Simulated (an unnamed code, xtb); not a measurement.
## Two isomers of C2HAlO

Structure a: `O=C=[CH][Al]`, a singlet. Structure b: `C#C[O][Al]`, a singlet. Both are isolated molecules in the gas phase, relaxed with PBE0-D3(BJ)/pcseg-1.

Task: Estimate which is lower in electronic energy at CCSD(T)/def2-TZVPP, and by roughly how much.

Result: The CCSD(T)/def2-TZVPP calculation puts structure a lower, by 16.5 kJ/mol.

The same difference at several levels:

| level | geometry | E(b) − E(a) (kJ/mol) | departure from the last row (kJ/mol) | job, with rough time for the two |
| --- | --- | --- | --- | --- |
| PBE0-D3(BJ)/pcseg-1 | PBE0-D3(BJ)/pcseg-1 | +40.1 | +23.5 | optimisation, 38 s |
| HF/def2-TZVPP | PBE0-D3(BJ)/pcseg-1 | +6.3 | −10.2 | part of the CCSD(T) run |
| MP2/def2-TZVPP | PBE0-D3(BJ)/pcseg-1 | +14.7 | −1.8 | part of the CCSD(T) run |
| CCSD(T)/def2-TZVPP | PBE0-D3(BJ)/pcseg-1 | +16.5 |  | single point, 32 s |

As drawn, b has 1 C≡C, 1 C–O, 1 Al–O in place of 1 C=O, 1 C=C, 1 C–Al.

The levels shown agree on the order. The largest departure from CCSD(T)/def2-TZVPP is that of PBE0-D3(BJ)/pcseg-1, 23.5 kJ/mol. Levels run at GFN2-xTB geometries aren't shown.

With harmonic frequencies from PBE0-D3(BJ)/pcseg-1 (ideal gas, rigid rotor, one conformer each, 200 K, 1 atm): on the last row, ΔE + ΔZPE = +16.3, ΔH = +17.0, ΔG = +19.2 kJ/mol.

The correlated steps freeze 8 core orbitals. Programs: unnamed code; the last row on 1 thread of Arm Neoverse V1 on a shared host.
